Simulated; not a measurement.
Input:

Input:
```yaml
crystal:
  periodic: [false, false, false]
  atoms:
    - {symbol: N, position_ang: [1.07238702, -0.44618538, -0.28071827]}
    - {symbol: Si, position_ang: [-0.43296683, 0.14426791, 0.08398509]}
    - {symbol: H, position_ang: [1.84356810, 0.03667354, 0.17499523]}
    - {symbol: H, position_ang: [-0.96645901, 0.12121007, 1.52536090]}
    - {symbol: H, position_ang: [-1.49683899, -0.64256067, -0.64344776]}
    - {symbol: H, position_ang: [-0.82544356, 1.58822401, -0.26767180]}
basis:
  gaussian:
    orbitals: def2-TZVPD
hamiltonian:
  xc: {name: B2GP-PLYP}
total_charge: -1
magnetization: {spin_polarized: false}
correlation: {electrons: outside_noble_gas}
```

Task: Which total energy does the run end on?

Result: -346.46433 Eh (B2GP-PLYP/def2-TZVPD). The basis has 116 functions.
